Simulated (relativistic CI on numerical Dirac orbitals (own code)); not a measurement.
Radial Dirac CI calculation of Th X.

Command:

```sh
python run_levels.py task.json out
```

Input:

```
atom Th  Z=90  charge=9  electrons=81
nucleus A=232  rms_radius_fm=5.7848
hamiltonian dirac-coulomb  breit=on  qed=on  c_scale=1
orbitals kli  potential=per-configuration
slater_scale 1
correlation none
mixing on
grid step=0.0125 r_max=25.9
scf mixing=0.2 start=green max_iterations=30 tolerance=2e-08 node_fill=0.05
configurations
  [Xe] 4f14 5d10 6s2 6p
end
```

Output:

```
SCF 1: [Xe] 4f14 5d10 6s2 6p
 iter      energy (Ha)   residual   last orbital (Ha)
    1    -26327.576251   5.42e+00     -7.84392
    2    -26412.272910   3.87e+00     -6.65896
    3    -26490.015436   6.37e-01     -4.61134
    4    -26491.916198   4.14e-01     -4.75786
    5    -26492.442860   3.41e-02     -4.49656
    6    -26492.439397   1.77e-02     -4.48945
    7    -26492.445555   1.76e-03     -4.48409
    8    -26492.445591   1.97e-03     -4.48399
    9    -26492.445333   4.33e-04     -4.48252
   10    -26492.445366   2.39e-04     -4.48252
   11    -26492.445400   1.42e-05     -4.48258
   12    -26492.445398   1.40e-07     -4.48258
   13    -26492.445398   9.92e-09     -4.48258
orbital energies (Ha): 5s -14.5612  5p1/2 -12.4599  5p3/2 -10.7548  5d3/2 -7.6520  5d5/2 -7.3957  6s -5.5788  6p1/2 -4.8836  6p3/2 -4.4826
configuration averages (Ha): Dirac-Coulomb, Breit, QED
  6p                          -26492.445398   34.648187   24.278879
levels: no., configuration, term, J, E (cm-1), weight
   1 6p                     2P*  1/2              0.0  1.00
   2 6p                     2P*  3/2          88349.9  1.00
lowest total energy -26433.786701 Ha
end: converged
```

Against the reference input this run has: SCF mixing 0.2, iteration limit 30. The reference run ends at -26433.786701 Ha with Breit and QED terms. The change (SCF mixing 0.2, iteration limit 30) leaves the energy and the levels as they were.
